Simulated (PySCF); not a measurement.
Orbital levels and atomic charges: C18H40Si16

System: C18H40Si16 (nanocrystal SiC).

Cartesian coordinates (Å):
```
  1 Si   -2.457   -0.276   -0.239
  2 Si   -0.238   -2.492   -0.238
  3 Si   -2.465   -2.492   -2.446
  4 Si   -0.259   -0.280   -2.441
  5 C    -1.381   -1.370   -3.530
  6 C    -1.356   -3.568   -1.344
  7 C    -3.552   -1.361   -1.374
  8 Si   -2.442   -0.288   -4.664
  9 Si   -4.661   -0.289   -2.473
 10 Si   -0.235   -0.269    1.973
 11 C    -1.318   -1.361    0.844
 12 Si   -0.258    1.928   -0.233
 13 Si   -2.428    1.913   -2.463
 14 C    -1.349    0.831   -1.342
 15 C    -3.517    0.787   -3.535
 16 Si   -2.470    1.932    1.995
 17 C    -1.363    2.994    0.883
 18 C    -1.373    0.810    3.058
 19 C    -3.534    0.808    0.902
 20 Si    1.961   -0.268   -0.235
 21 C     0.833   -1.352   -1.320
 22 Si    1.992   -0.290    4.182
 23 Si    1.973   -2.485    1.984
 24 Si    4.187   -0.281    1.967
 25 C     3.050   -1.364    0.898
 26 C     0.873   -3.563    0.877
 27 C     0.900   -1.354    3.065
 28 Si    4.199    1.938   -0.256
 29 C     3.103    0.814   -1.315
 30 C     5.265    0.827    0.856
 31 Si    1.977    1.926    1.964
 32 C     3.100    2.999    0.867
 33 C     3.054    0.792    3.051
 34 C     0.859    0.845    0.865
 35 H    -3.311   -3.381   -3.289
 36 H     0.593    0.545   -3.347
 37 H    -0.747   -2.001   -4.153
 38 H    -1.971   -4.224   -0.733
 39 H    -0.749   -4.218   -1.969
 40 H    -4.192   -1.985   -0.750
 41 H    -3.279   -1.114   -5.559
 42 H    -1.598    0.550   -5.539
 43 H    -5.523   -1.130   -3.331
 44 H    -5.583    0.547   -1.675
 45 H    -1.946   -1.987    1.479
 46 H     0.542    2.833   -1.111
 47 H    -1.593    2.771   -3.333
 48 H    -3.306    2.832   -1.702
 49 H    -4.141    1.424   -4.161
 50 H    -3.329    2.789    2.853
 51 H    -1.976    3.646    0.268
 52 H    -0.741    3.641    1.494
 53 H    -1.993    0.180    3.691
 54 H    -0.768    1.412    3.729
 55 H    -4.167    0.179    1.524
 56 H    -4.205    1.410    0.297
 57 H     1.466   -1.969   -1.957
 58 H     2.847   -1.138    5.038
 59 H     1.193    0.538    5.110
 60 H     2.821   -3.367    2.833
 61 H     5.080   -1.121    2.807
 62 H     3.674   -1.997    0.266
 63 H     0.261   -4.216    1.492
 64 H     1.494   -4.215    0.269
 65 H     0.272   -1.978    3.700
 66 H     5.064    2.794   -1.109
 67 H     3.722    0.186   -1.951
 68 H     2.494    1.418   -1.981
 69 H     5.919    0.208    0.247
 70 H     5.917    1.440    1.475
 71 H     1.204    2.832    2.862
 72 H     2.484    3.661    0.265
 73 H     3.720    3.638    1.490
 74 H     3.680    1.424    3.681
```

Method: PBE0/6-31G*, gas phase, PySCF, fitting set def2-universal-JFIT up to Ne and JKFIT beyond, grid level 1.

Problem. Give the orbital energies near the gap.

Solution. 
```tsv
orbital	eV
HOMO-4	-7.44
HOMO-3	-7.40
HOMO-2	-7.14
HOMO-1	-7.01
HOMO	-6.81
LUMO	-0.20
LUMO+1	-0.02
LUMO+2	0.02
LUMO+3	0.55
```

Problem. Give the partial charges of the non-hydrogen atoms.

Solution. 
```json
{"atom": "Si1", "Mulliken": "0.70", "IAO": "1.00", "Hirshfeld": "0.32"}
{"atom": "Si2", "Mulliken": "0.70", "IAO": "1.02", "Hirshfeld": "0.33"}
{"atom": "Si3", "Mulliken": "0.60", "IAO": "0.88", "Hirshfeld": "0.31"}
{"atom": "Si4", "Mulliken": "0.56", "IAO": "0.86", "Hirshfeld": "0.30"}
{"atom": "C5", "Mulliken": "-0.77", "IAO": "-0.92", "Hirshfeld": "-0.27"}
{"atom": "C6", "Mulliken": "-0.75", "IAO": "-0.81", "Hirshfeld": "-0.24"}
{"atom": "C7", "Mulliken": "-0.76", "IAO": "-0.91", "Hirshfeld": "-0.27"}
{"atom": "Si8", "Mulliken": "0.48", "IAO": "0.73", "Hirshfeld": "0.29"}
{"atom": "Si9", "Mulliken": "0.47", "IAO": "0.73", "Hirshfeld": "0.29"}
{"atom": "Si10", "Mulliken": "0.70", "IAO": "1.00", "Hirshfeld": "0.32"}
{"atom": "C11", "Mulliken": "-0.72", "IAO": "-0.91", "Hirshfeld": "-0.28"}
{"atom": "Si12", "Mulliken": "0.60", "IAO": "0.86", "Hirshfeld": "0.30"}
{"atom": "Si13", "Mulliken": "0.44", "IAO": "0.72", "Hirshfeld": "0.29"}
{"atom": "C14", "Mulliken": "-0.76", "IAO": "-1.00", "Hirshfeld": "-0.30"}
{"atom": "C15", "Mulliken": "-0.79", "IAO": "-0.92", "Hirshfeld": "-0.27"}
{"atom": "Si16", "Mulliken": "0.62", "IAO": "0.90", "Hirshfeld": "0.32"}
{"atom": "C17", "Mulliken": "-0.79", "IAO": "-0.82", "Hirshfeld": "-0.24"}
{"atom": "C18", "Mulliken": "-0.76", "IAO": "-0.81", "Hirshfeld": "-0.24"}
{"atom": "C19", "Mulliken": "-0.76", "IAO": "-0.81", "Hirshfeld": "-0.24"}
{"atom": "Si20", "Mulliken": "0.71", "IAO": "1.00", "Hirshfeld": "0.32"}
{"atom": "C21", "Mulliken": "-0.74", "IAO": "-0.91", "Hirshfeld": "-0.28"}
{"atom": "Si22", "Mulliken": "0.47", "IAO": "0.73", "Hirshfeld": "0.29"}
{"atom": "Si23", "Mulliken": "0.60", "IAO": "0.88", "Hirshfeld": "0.31"}
{"atom": "Si24", "Mulliken": "0.61", "IAO": "0.88", "Hirshfeld": "0.31"}
{"atom": "C25", "Mulliken": "-0.75", "IAO": "-0.92", "Hirshfeld": "-0.28"}
{"atom": "C26", "Mulliken": "-0.75", "IAO": "-0.81", "Hirshfeld": "-0.24"}
{"atom": "C27", "Mulliken": "-0.76", "IAO": "-0.91", "Hirshfeld": "-0.27"}
{"atom": "Si28", "Mulliken": "0.61", "IAO": "0.90", "Hirshfeld": "0.32"}
{"atom": "C29", "Mulliken": "-0.77", "IAO": "-0.81", "Hirshfeld": "-0.24"}
{"atom": "C30", "Mulliken": "-0.76", "IAO": "-0.82", "Hirshfeld": "-0.24"}
{"atom": "Si31", "Mulliken": "0.58", "IAO": "0.87", "Hirshfeld": "0.31"}
{"atom": "C32", "Mulliken": "-0.78", "IAO": "-0.82", "Hirshfeld": "-0.24"}
{"atom": "C33", "Mulliken": "-0.77", "IAO": "-0.92", "Hirshfeld": "-0.27"}
{"atom": "C34", "Mulliken": "-0.74", "IAO": "-1.00", "Hirshfeld": "-0.31"}
```

Time and hardware: the TDDFT PBE0/6-31G* run behind this (74 atoms in its input) took 13 min of wall time on 4 threads of Arm Neoverse N1, with a peak memory of 4 GiB. The host was shared with other jobs.
